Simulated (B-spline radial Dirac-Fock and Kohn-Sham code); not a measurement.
# Auger parameter of americium: the L3 level and its strongest L3-MM line

These are calculated numbers from a radial B-spline solver; the model is multi-electron Dirac-Fock with separately optimised hole states, Breit and Lamb-shift corrections added in first order. The modified Auger parameter α′ is the binding energy plus the kinetic energy of the Auger electron; it does not depend on the energy zero. For free ions it tends to fall with charge, since less charge screens the final holes.

| species | configuration | binding 2p3/2 (eV) | Auger line | kinetic (eV) | α′ (eV) |
| --- | --- | --- | --- | --- | --- |
| Am | [Rn] 5f7 7s2 | 18512.9 | M4M5 J=4 | 10403.1 | 28916.1 |
| Am⁺ | [Rn] 5f7 7s1 | 18519.7 | M4M5 J=4 | 10395.1 | 28914.9 |
| Am²⁺ | [Rn] 5f7 | 18527.5 | M4M5 J=4 | 10386.3 | 28913.8 |
| Am³⁺ | [Rn] 5f6 | 18543.9 | M4M5 J=4 | 10367.2 | 28911.0 |
| Am³⁺ | [Rn] 5f5 6d1 | 18550.0 | M4M5 J=4 | 10359.5 | 28909.5 |
| Am⁴⁺ | [Rn] 5f5 | 18562.0 | M4M5 J=4 | 10346.4 | 28908.4 |
| Am⁵⁺ | [Rn] 5f4 | 18581.6 | M4M5 J=4 | 10324.3 | 28905.9 |
| Am⁶⁺ | [Rn] 5f3 | 18602.7 | M4M5 J=4 | 10300.8 | 28903.5 |
| Am⁷⁺ | [Xe] 4f14 5d10 5f3 6s2 6p5 | 18620.3 | M4M5 J=4 | 10282.6 | 28903.0 |
